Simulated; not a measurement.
Reaction (hydrogenolysis of a B–O bond): `COB(N)S` + H₂ → `NBS` + CH₃OH

Computed with an electronic-structure code on PBE0-D4/def2-TZVP structures; ΔE is electronic, products minus reactants. CBS: MP2 limit from def2 TZ/QZ plus the TZ coupled-cluster correction, frozen cores. This one scheme is used for every species. DFT in def2-TZVPP. B3LYP here is the variant with VWN-RPA as its local correlation; programs differ in this. HSE06 is defined as in plane-wave codes. One conformer a species, not always the lowest.

`COB(N)S`:

```xyz
11

C    -1.171   -0.041   -1.196
O    -0.484    0.655   -0.191
B     0.514    0.122    0.573
N     1.102    0.950    1.542
S     1.150   -1.599    0.432
H    -1.698   -0.913   -0.795
H    -1.908    0.639   -1.625
H    -0.496   -0.367   -1.995
H     1.842    0.658    2.152
H     0.798    1.899    1.668
H     0.353   -2.003   -0.565
```

H₂:

```xyz
2

H    -0.179    0.108   -0.309
H     0.179   -0.108    0.309
```

`NBS`:

```xyz
7

N     0.829    0.083   -0.834
B    -0.312    0.072   -0.037
S    -0.203   -0.459    1.696
H     1.744   -0.188   -0.517
H     0.802    0.371   -1.796
H    -1.360    0.411   -0.495
H    -1.500   -0.290    1.983
```

CH₃OH:

Cartesian coordinates in Å:
```
C -0.153 0.291 0.137
O 0.533 -0.487 -0.817
H -0.256 1.293 -0.281
H 0.396 0.373 1.083
H -1.158 -0.096 0.347
H 0.638 -1.374 -0.469
```

```json
{"level": "LDA (SPW92)", "ΔE (kJ/mol)": "92.1", "difference from CCSD(T)/CBS": "9.2"}
{"level": "PBE-D4", "ΔE (kJ/mol)": "81.3", "difference from CCSD(T)/CBS": "-1.6"}
{"level": "revPBE-D4", "ΔE (kJ/mol)": "85.4", "difference from CCSD(T)/CBS": "2.5"}
{"level": "BLYP-D4", "ΔE (kJ/mol)": "86.9", "difference from CCSD(T)/CBS": "4.0"}
{"level": "r2SCAN-D4", "ΔE (kJ/mol)": "88.3", "difference from CCSD(T)/CBS": "5.4"}
{"level": "B97M-V", "ΔE (kJ/mol)": "86.6", "difference from CCSD(T)/CBS": "3.7"}
{"level": "B3LYP-D4", "ΔE (kJ/mol)": "85.0", "difference from CCSD(T)/CBS": "2.1"}
{"level": "r2SCANh-D4", "ΔE (kJ/mol)": "87.3", "difference from CCSD(T)/CBS": "4.4"}
{"level": "r2SCAN0-D4", "ΔE (kJ/mol)": "85.9", "difference from CCSD(T)/CBS": "3.0"}
{"level": "HSE06-D4", "ΔE (kJ/mol)": "79.7", "difference from CCSD(T)/CBS": "-3.2"}
{"level": "CAM-B3LYP-D4", "ΔE (kJ/mol)": "85.2", "difference from CCSD(T)/CBS": "2.3"}
{"level": "ωB97X-V", "ΔE (kJ/mol)": "81.8", "difference from CCSD(T)/CBS": "-1.1"}
{"level": "ωB97M-V", "ΔE (kJ/mol)": "84.1", "difference from CCSD(T)/CBS": "1.2"}
{"level": "B2PLYP", "ΔE (kJ/mol)": "79.3", "difference from CCSD(T)/CBS": "-3.6"}
{"level": "PBE-QIDH", "ΔE (kJ/mol)": "80.9", "difference from CCSD(T)/CBS": "-2.0"}
{"level": "PBE", "ΔE (kJ/mol)": "73.7", "difference from CCSD(T)/CBS": "-9.2"}
{"level": "revPBE", "ΔE (kJ/mol)": "65.9", "difference from CCSD(T)/CBS": "-17.0"}
{"level": "BLYP", "ΔE (kJ/mol)": "71.1", "difference from CCSD(T)/CBS": "-11.8"}
{"level": "r2SCAN", "ΔE (kJ/mol)": "86.2", "difference from CCSD(T)/CBS": "3.3"}
{"level": "B3LYP", "ΔE (kJ/mol)": "73.0", "difference from CCSD(T)/CBS": "-9.9"}
{"level": "r2SCAN0", "ΔE (kJ/mol)": "83.4", "difference from CCSD(T)/CBS": "0.5"}
{"level": "HSE06", "ΔE (kJ/mol)": "73.5", "difference from CCSD(T)/CBS": "-9.4"}
{"level": "BHLYP", "ΔE (kJ/mol)": "75.1", "difference from CCSD(T)/CBS": "-7.8"}
{"level": "CAM-B3LYP", "ΔE (kJ/mol)": "78.4", "difference from CCSD(T)/CBS": "-4.5"}
{"level": "LC-ωPBE", "ΔE (kJ/mol)": "75.8", "difference from CCSD(T)/CBS": "-7.1"}
{"level": "RPA@PBE/def2-TZVPP", "ΔE (kJ/mol)": "78.3", "difference from CCSD(T)/CBS": "-4.6"}
{"level": "HF/def2-SVP", "ΔE (kJ/mol)": "75.3", "difference from CCSD(T)/CBS": "-7.6"}
{"level": "CCSD/def2-SVP", "ΔE (kJ/mol)": "86.1", "difference from CCSD(T)/CBS": "3.2"}
{"level": "CCSD(T)/def2-SVP", "ΔE (kJ/mol)": "89.5", "difference from CCSD(T)/CBS": "6.6"}
{"level": "HF/def2-TZVPP", "ΔE (kJ/mol)": "68.9", "difference from CCSD(T)/CBS": "-14.0"}
{"level": "MP2/def2-TZVPP", "ΔE (kJ/mol)": "88.1", "difference from CCSD(T)/CBS": "5.2"}
{"level": "SCS-MP2/def2-TZVPP", "ΔE (kJ/mol)": "82.4", "difference from CCSD(T)/CBS": "-0.5"}
{"level": "CCSD/def2-TZVPP", "ΔE (kJ/mol)": "78.6", "difference from CCSD(T)/CBS": "-4.3"}
{"level": "CCSD(T)/def2-TZVPP", "ΔE (kJ/mol)": "82.5", "difference from CCSD(T)/CBS": "-0.4"}
{"level": "HF/def2-QZVPP", "ΔE (kJ/mol)": "69.0", "difference from CCSD(T)/CBS": "-13.9"}
{"level": "MP2/def2-QZVPP", "ΔE (kJ/mol)": "88.3", "difference from CCSD(T)/CBS": "5.4"}
{"level": "SCS-MP2/def2-QZVPP", "ΔE (kJ/mol)": "82.6", "difference from CCSD(T)/CBS": "-0.3"}
{"level": "HF/CBS(def2)", "ΔE (kJ/mol)": "69.0", "difference from CCSD(T)/CBS": "-13.9"}
{"level": "MP2/CBS(def2)", "ΔE (kJ/mol)": "88.5", "difference from CCSD(T)/CBS": "5.6"}
{"level": "CCSD/CBS(def2)", "ΔE (kJ/mol)": "79.0", "difference from CCSD(T)/CBS": "-3.9"}
{"level": "CCSD(T)/CBS", "ΔE (kJ/mol)": "82.9", "difference from CCSD(T)/CBS": "0"}
```

Largest T1 diagnostic among the species: 0.012.

In def2-TZVPP, CCSD(T) changes the Hartree–Fock value by +13.6 kJ/mol (the triples alone add +4.0 kJ/mol) and MP2 changes it by +19.1 kJ/mol. Leaving LDA and LC-ωPBE aside and taking each functional with its dispersion term where it has one, the values spread over 9.0 kJ/mol, from B2PLYP to r2SCAN-D4. LDA lies +18.4 kJ/mol from PBE without D4.

CCSD(T)/CBS has its own doubt, a few kJ/mol and more with outer-core shells, so smaller differences from it don't rank the levels.

Wall-clock times of runs on species here (2 to 11 atoms): CCSD(T)/def2-SVP single point (4 runs), 0.1 to 4.8 s each on 2 to 4 threads; PBE-D4/def2-TZVPP single point (4 runs), 0.1 to 2.5 s each on 2 to 4 threads; LC-wPBE/def2-TZVPP single point, 2.6 s on 4 threads; wB97X-V/def2-TZVPP single point (4 runs), 0.15 to 7.5 s each on 2 to 4 threads; PBE0-D4/def2-TZVP relaxation (4 runs), 0.15 to 54 s each on 2 to 4 threads; CCSD(T)/def2-QZVPP single point (2 runs), 0.15 to 87 s each on 2 threads. The processor was Arm Neoverse V1 (where recorded). Some hosts were shared, so the times are rough. The program was a development build.
